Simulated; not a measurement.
Results of a calculation; reference values are marked as such.
Trend from Tl to U: ionisation energy by Delta-SCF between NIST ground configurations, and size. Code: a radial shooting solver on a logarithmic mesh with Libxc functionals. Model: Dirac Kohn-Sham, PBE, spin-unpolarised, spherical densities, point nucleus; open shells are shared between the two j in proportion to 2j + 1.

[
 {"species": "Tl", "configuration": "[Hg] 6p1", "IE (eV)": "5.273", "NIST (eV)": "6.108", "kind": "exp.", "-e(HOMO) (eV)": "2.111 (6p3/2)", "outermost": "6p3/2", "<r> outermost (bohr)": "4.05", "r at 0.001 e/bohr^3 (bohr)": "4.58"},
 {"species": "Pb", "configuration": "[Hg] 6p2", "IE (eV)": "6.698", "NIST (eV)": "7.417", "kind": "exp.", "-e(HOMO) (eV)": "3.118 (6p3/2)", "outermost": "6p3/2", "<r> outermost (bohr)": "3.54", "r at 0.001 e/bohr^3 (bohr)": "4.75"},
 {"species": "Bi", "configuration": "[Hg] 6p3", "IE (eV)": "8.060", "NIST (eV)": "7.286", "kind": "exp.", "-e(HOMO) (eV)": "4.067 (6p3/2)", "outermost": "6p3/2", "<r> outermost (bohr)": "3.20", "r at 0.001 e/bohr^3 (bohr)": "4.78"},
 {"species": "Po", "configuration": "[Hg] 6p4", "IE (eV)": "9.387", "NIST (eV)": "8.418", "kind": "exp.", "-e(HOMO) (eV)": "4.986 (6p3/2)", "outermost": "6p3/2", "<r> outermost (bohr)": "2.95", "r at 0.001 e/bohr^3 (bohr)": "4.74"},
 {"species": "At", "configuration": "[Hg] 6p5", "IE (eV)": "10.698", "NIST (eV)": "9.318", "kind": "exp.", "-e(HOMO) (eV)": "5.891 (6p3/2)", "outermost": "6p3/2", "<r> outermost (bohr)": "2.76", "r at 0.001 e/bohr^3 (bohr)": "4.67"},
 {"species": "Rn", "configuration": "[Rn]", "IE (eV)": "12.007", "NIST (eV)": "10.749", "kind": "exp.", "-e(HOMO) (eV)": "6.788 (6p3/2)", "outermost": "6p3/2", "<r> outermost (bohr)": "2.60", "r at 0.001 e/bohr^3 (bohr)": "4.58"},
 {"species": "Fr", "configuration": "[Rn] 7s1", "IE (eV)": "4.033", "NIST (eV)": "4.073", "kind": "exp.", "-e(HOMO) (eV)": "2.172 (7s1/2)", "outermost": "7s1/2", "<r> outermost (bohr)": "5.52", "r at 0.001 e/bohr^3 (bohr)": "4.91"},
 {"species": "Ra", "configuration": "[Rn] 7s2", "IE (eV)": "5.442", "NIST (eV)": "5.278", "kind": "exp.", "-e(HOMO) (eV)": "3.281 (7s1/2)", "outermost": "7s1/2", "<r> outermost (bohr)": "4.74", "r at 0.001 e/bohr^3 (bohr)": "5.52"},
 {"species": "Ac", "configuration": "[Rn] 6d1 7s2", "IE (eV)": "5.109", "NIST (eV)": "5.380", "kind": "exp.", "-e(HOMO) (eV)": "2.101 (6d5/2)", "outermost": "7s1/2", "<r> outermost (bohr)": "4.34", "r at 0.001 e/bohr^3 (bohr)": "5.55"},
 {"species": "Th", "configuration": "[Rn] 6d2 7s2", "IE (eV)": "6.188", "NIST (eV)": "6.307", "kind": "exp.", "-e(HOMO) (eV)": "2.878 (6d5/2)", "outermost": "7s1/2", "<r> outermost (bohr)": "4.07", "r at 0.001 e/bohr^3 (bohr)": "5.47"},
 {"species": "Pa", "configuration": "[Rn] 5f2 6d1 7s2", "IE (eV)": "5.383", "NIST (eV)": "5.9", "kind": "semi-emp.", "-e(HOMO) (eV)": "1.946 (5f7/2)", "outermost": "7s1/2", "<r> outermost (bohr)": "4.14", "r at 0.001 e/bohr^3 (bohr)": "5.43"},
 {"species": "U", "configuration": "[Rn] 5f3 6d1 7s2", "IE (eV)": "5.402", "NIST (eV)": "6.194", "kind": "exp.", "-e(HOMO) (eV)": "2.145 (6d5/2)", "outermost": "7s1/2", "<r> outermost (bohr)": "4.07", "r at 0.001 e/bohr^3 (bohr)": "5.37"}
]

Reference values: NIST Atomic Spectra Database (exp. = measured, semi-emp. = semi-empirical, theory = theoretical value adopted there). Spin polarisation and multiplet splitting are left out, so open shells lie too high by an amount that depends on their filling. Sharing an open shell by 2j + 1 raises it above the true ground level by a part of the spin-orbit splitting, which enters the differences from NIST.

Beside tabulated values, note that spin-unpolarised runs miss the spin-polarisation part of the exchange energy of open shells.

Timing: 24 timed runs behind this took 0.19 to 0.25 s of wall time each (median 0.21 s), on one thread (processor not recorded).
